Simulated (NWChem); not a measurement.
Species: C4H4O2; SMILES C=C=C1OCO1

```xyz
10

C      0.0000     0.0000     2.6515
C      0.0000     0.0000     1.3427
C      0.0000     0.0000     0.0405
O      0.0000     1.0292    -0.8945
C      0.0000     0.0000    -1.8926
O      0.0000    -1.0292    -0.8945
H      0.9236     0.0000     3.2341
H     -0.9236     0.0000     3.2341
H     -0.9092     0.0000    -2.5044
H      0.9092     0.0000    -2.5044
```
Atoms are numbered in this order, from 1.

All runs: NWChem. Pople sets run with spherical d functions. The geometry was optimised at B3LYP/6-31G* (spherical d). Level SCAN/6-31G*: energy and gradient on several grids; changes count from the extra-fine grid, which is no exact limit either.

| grid | size of the energy change (μHa) | largest change of a gradient component (μHa/bohr) | time, medium = 1 (rough) |
|---|---|---|---|
| xcoarse | 5000 | 20000 | about 1 |
| coarse | 20000 | 2000 | about 1 |
| medium | 2000 | 1000 | about 1 |
| fine | 3000 | 800 | about 1 |
| xfine | < 10 | < 30 | 2 |
